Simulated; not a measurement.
Values are calculated unless marked as measured or tabulated.
Isoelectronic series with 33 electrons, all held in the configuration [Ar] 3d10 4s2 4p3, which need not be the ground one along the series. Level of theory: scalar-relativistic Kohn-Sham, PBE, spin-polarised, spherical densities, finite nucleus; open shells are filled with parallel spins first (spin-orbit coupling, left out, can overturn this in heavy ions); Fermi nuclear charge, rms radius of each element as measured or else 0.836 A^(1/3) + 0.57 fm (a radial shooting solver on a logarithmic mesh with Libxc functionals). Total energies (hartree) and mean radii <r> (bohr) (* marks an orbital that is empty in some or all of the ions):

Au46+: E (hartree) -17534.8284; 4p down* 0.3722; 4p up 0.3720; 4s down 0.3616; 4s up 0.3617
Hg47+: E (hartree) -18057.1427; 4p down* 0.3656; 4p up 0.3655; 4s down 0.3550; 4s up 0.3550
Tl48+: E (hartree) -18588.8866; 4p down* 0.3592; 4p up 0.3591; 4s down 0.3485; 4s up 0.3486
Pb49+: E (hartree) -19130.1357; 4p down* 0.3531; 4p up 0.3529; 4s down 0.3423; 4s up 0.3423
Bi50+: E (hartree) -19681.0446; 4p down* 0.3471; 4p up 0.3470; 4s down 0.3362; 4s up 0.3362
Po51+: E (hartree) -20241.6905; 4p down* 0.3413; 4p up 0.3412; 4s down 0.3303; 4s up 0.3303
At52+: E (hartree) -20812.3909; 4p down* 0.3357; 4p up 0.3356; 4s down 0.3245; 4s up 0.3246
Rn53+: E (hartree) -21392.7304; 4p down* 0.3302; 4p up 0.3301; 4s down 0.3189; 4s up 0.3190
Fr54+: E (hartree) -21983.6138; 4p down* 0.3250; 4p up 0.3248; 4s down 0.3135; 4s up 0.3136
Ra55+: E (hartree) -22584.7902; 4p down* 0.3198; 4p up 0.3197; 4s down 0.3082; 4s up 0.3083
Ac56+: E (hartree) -23196.7281; 4p down* 0.3148; 4p up 0.3147; 4s down 0.3030; 4s up 0.3031
Th57+: E (hartree) -23818.7817; 4p down* 0.3100; 4p up 0.3099; 4s down 0.2980; 4s up 0.2981
Pa58+: E (hartree) -24452.4135; 4p down* 0.3053; 4p up 0.3052; 4s down 0.2931; 4s up 0.2932
U59+: E (hartree) -25096.0843; 4p down* 0.3007; 4p up 0.3006; 4s down 0.2883; 4s up 0.2884
Np60+: E (hartree) -25752.1555; 4p down* 0.2962; 4p up 0.2961; 4s down 0.2836; 4s up 0.2837
Pu61+: E (hartree) -26418.3497; 4p down* 0.2919; 4p up 0.2918; 4s down 0.2791; 4s up 0.2792

Time and hardware: 16 timed runs behind this needed 0.17 to 0.18 s of wall time each (median 0.17 s), on one thread (processor not recorded).
